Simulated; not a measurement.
Consider the ligand exchange at a B–F bond: `BF` + `C=CCN` → `BNCC=C` + H–F.

Isolated molecules relaxed with PBE0-D4/def2-TZVP; ΔE leaves out vibrations. CBS: MP2 limit from def2 TZ/QZ plus the TZ coupled-cluster correction, frozen cores. This one scheme is used for every species. Functionals use def2-TZVPP. Each species was taken in one conformer, which may not be the lowest.

```tsv
level	ΔE (kcal/mol)
PBE-D4	-6.5
ωB97X-V	-3.7
HF/def2-QZVPP	1.2
HF/CBS(def2)	1.2
```

What does CCSD(T)/CBS give? (An estimate is asked.)

The program gave: -5.7 kcal/mol. The listed levels differ from it by -0.8, 2.0, 6.9, 6.9 kcal/mol.

Largest T1 diagnostic among the species: 0.013.

Leaving LDA and LC-ωPBE aside and taking each functional with its dispersion term where it has one, the values, not all of them listed here, spread over 3.3 kcal/mol, from revPBE-D4 to B97M-V. LDA lies −3.5 kcal/mol from PBE without D4. In def2-TZVPP, CCSD(T) changes the Hartree–Fock value by −6.0 kcal/mol (the triples alone add −0.8 kcal/mol) and MP2 changes it by −6.9 kcal/mol.

CCSD(T)/CBS has its own doubt, a few kJ/mol and more with outer-core shells, so smaller differences from it don't rank the levels.

Wall times of runs on species here (2 to 13 atoms): revPBE-D4/def2-TZVPP single point (4 runs), 0.15 to 1.9 s each; PBE0-D4/def2-TZVP vibrational analysis (4 runs), 1.2 s to 2.8 min each. They ran on 2 to 4 threads of Arm Neoverse V1 (where recorded). Some hosts were shared, so the times are rough. The program was a development build.
